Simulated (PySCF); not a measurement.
CH3, doublet, geometry from GFN2-xTB; PBE/def2-TZVP (PySCF).

A correct input:

Here is a job for PySCF.
```python
from pyscf import gto, scf, dft

mol = gto.Mole()
mol.atom = '''
    C    -0.000000    0.000000    0.000000
    H     1.045644   -0.214482    0.001006
    H    -0.708566   -0.798311   -0.002877
    H    -0.337078    1.012793    0.001871
'''
mol.basis = 'def2-tzvp'
mol.charge = 0
mol.spin = 1
mol.verbose = 5
mol.build()

mf = dft.UKS(mol)
mf.xc = 'pbe'
mf.kernel()
```

It converges to -39.78733 Eh.

Edit:
```diff
 mol.spin = 1
+mol.max_memory = 4
 mol.build()
```

Q: What happens when this is run?

A: max_memory was typed in GB, but PySCF reads MB. The program accepts it and gives the same energy as the correct input, -39.78733 Eh, so here the slip does no harm.

Edit:
```diff
 mol.charge = 0
-mol.spin = 1
 mol.build()
```

Q: Predict the outcome of the edited job.

A: spin was left out for an open shell. The program stops before any SCF cycle: `RuntimeError: Electron number 9 and spin 0 are not consistent`.

Edit:
```diff
 mf = dft.UKS(mol)
-mf.xc = 'pbe'
+mf.xc = 'pbbe'
 mf.kernel()
```

Q: What happens when this is run?

A: The functional is misspelt as pbbe. The program stops before any SCF cycle: `KeyError: "LibXCFunctional: name 'PBBE' not found."`.

Edit:
```diff
 '''
-mol.basis = 'def2-tzvp'
+mol.basis = 'def2-ztvp'
 mol.charge = 0
```

Q: What does the program do after this edit?

A: The basis name is misspelt as def2-ztvp. The program stops before any SCF cycle: `pyscf.lib.exceptions.BasisNotFoundError: def2-ztvp`.
